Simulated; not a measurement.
Compare A (`CO[SiH2]CO`) with its isomer B (`OCOC[SiH3]`).

Isolated molecules relaxed with PBE0-D4/def2-TZVP; ΔE leaves out vibrations. CCSD(T)/CBS adds triple-zeta CCSD(T) − MP2 to the extrapolated MP2 energy (def2 sets, frozen cores). DFT in def2-TZVPP. B3LYP here is the variant with VWN-RPA as its local correlation; programs differ in this. One conformer a species, not always the lowest.

Question: Which is lower in electronic energy at CCSD(T)/CBS, and by how much? (Best estimate.)

Answer: the program gave: A, by 29.8 kcal/mol.

Question: Give E(B) − E(A) in kcal/mol with ωB97M-V, B2PLYP, PBE-D4, r2SCAN-D4, B3LYP, HF/def2-TZVPP, B3LYP-D4. (Estimate.)

Answer: The calculation gave: ωB97M-V 29.1, B2PLYP 29.7, PBE-D4 26.6, r2SCAN-D4 28.7, B3LYP 29.1, HF/def2-TZVPP 30.5, B3LYP-D4 29.3. None reverses the order clearly.

Largest T1 diagnostic: 0.012.

From PBE to PBE0 (25 % exact exchange), in def2-TZVPP and without D4, E(B) − E(A) moves by +1.1 kcal/mol.

Wall times of runs on species here (13 atoms): PBE-D4/def2-TZVPP single point (2 runs), 2.4 to 3.3 s each; CCSD(T)/def2-TZVPP single point (2 runs), 3.2 to 5.3 min each. They ran on 4 threads of Arm Neoverse V1 or Arm Neoverse V2. The hosts were shared, so the times are rough. The program was a development build.
